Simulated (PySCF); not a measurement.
A species of formula C7H5F3O2 has this rotational fingerprint, computed with PBE0-D3(BJ)/def2-SVP geometry optimisation, gas phase (PySCF 2.14.0):

| Quantity | Value |
| --- | --- |
| Rotational constants | A = 1820, B = 526.9, C = 498.1 MHz |
| Dipole components | \|μa\| = 0.21 D, \|μb\| = 0.70 D, \|μc\| = 0.83 D |
| Inertial defect | -222.15 u·Å² |
| κ | -0.96 |

Question: Which candidate fits, each taken in the one conformer that was computed?
A. `[OH:1][c:2]1[cH:3][cH:4][c:5]([O:6][C:7]([F:8])([F:9])[F:10])[cH:11][cH:12]1` with H–O1–C2–C3 0°, C4–C5–O6–C7 165°
B. `[O:1]=[C:2]1[CH2:3][C:4](=[O:5])[C@@H:6]([C:7]([F:8])=[C:9]([F:10])[F:11])[CH2:12]1` with C4–C6–C7–F8 68°, O1–C2–C3–C4 -171°, C2–C3–C4–O5 -174°, C3–C4–C6–C7 -145°, C4–C6–C12–C2 24°

Answer: B. It is O=C1CC(=O)[C@@H](C(F)=C(F)F)C1, a near-prolate asymmetric top, point group C1. The candidates at the same level (rigid rotor, commonest isotopes):

| SMILES | A (MHz) | B (MHz) | C (MHz) | μa (D) | μb (D) | μc (D) | Δ (u·Å²) | point group | rotor |
| --- | --- | --- | --- | --- | --- | --- | --- | --- | --- |
| Oc1ccc(OC(F)(F)F)cc1 | 2763 | 474.7 | 436.2 | 2.65 | 1.16 | 0.09 | -88.79 | C1 | near-prolate asymmetric top |
| O=C1CC(=O)[C@@H](C(F)=C(F)F)C1 | 1820 | 526.9 | 498.1 | 0.21 | 0.70 | 0.83 | -222.15 | C1 | near-prolate asymmetric top |

`Oc1ccc(OC(F)(F)F)cc1` has A 52 % too high. No structure here is proved a minimum.

Timing: of two timed runs behind this (PBE0-D3(BJ)/def2-SVP geometry optimisation; inputs of 17 atoms), the shorter took 3.4 min of wall time and the longer 6.1 min, on one thread (processor not recorded).
